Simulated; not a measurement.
The antimony ion Sb2+, 49 electrons, occupied as [Kr] 4d9 5s2 5p1 5d1 (not the ground configuration). All-electron calculation, Dirac Kohn-Sham, PBE, spin-unpolarised, spherical densities, finite nucleus; open shells fill j = l - 1/2 first; Fermi nuclear charge, rms radius 4.6802 fm. Program: a radial shooting solver on a logarithmic mesh with Libxc functionals.

Radial electron density D(r) = 4 pi r^2 rho(r):

```
   r/bohr * D(r) (the largest magnitude, 84.4, reaches the edge; | marks zero)
 0.002385 |    *
 0.002776 |     *
 0.003232 |       *
 0.003732 |         *
 0.004345 |           *
 0.005018 |              *
 0.005842 |                 *
 0.006747 |                    *
 0.007854 |                        *
 0.009143 |                            *
  0.01056 |                                *
  0.01229 |                                    *
   0.0142 |                                       *
  0.01653 |                                          *
  0.01909 |                                           *
  0.02222 |                                          *
  0.02587 |                                         *
  0.02988 |                                       *
  0.03478 |                                     *
  0.04017 |                                     *
  0.04676 |                                      *
    0.054 |                                          *
  0.06287 |                                               *
  0.07319 |                                                   *
  0.08452 |                                                      *
   0.0984 |                                                     *
   0.1136 |                                                 *
   0.1323 |                                           *
   0.1528 |                                      *
   0.1779 |                                      *
   0.2071 |                                         *
   0.2391 |                                            *
   0.2784 |                                            *
   0.3215 |                                      *
   0.3743 |                            *
   0.4323 |                   *
   0.5032 |              *
   0.5858 |             *
   0.6766 |               *
   0.7876 |               *
   0.9096 |             *
    1.059 |         *
    1.223 |      *
    1.424 |   *
    1.657 |  *
    1.914 | *
    2.228 |*
    2.574 |*
    2.996 |*
     3.46 *
    4.028 *
    4.689 *
    5.416 *
    6.305 *
    7.281 *
    8.476 *
    9.789 *
```

D(r) has 4 maxima, at r = 0.0200, 0.0880, 0.257, 0.739 bohr, and minima at 0.0392, 0.168, 0.550 bohr, inside which lie 2.03, 11.19, 28.99 electrons.

The run behind this took 0.24 s (wall time) on one thread (processor not recorded).
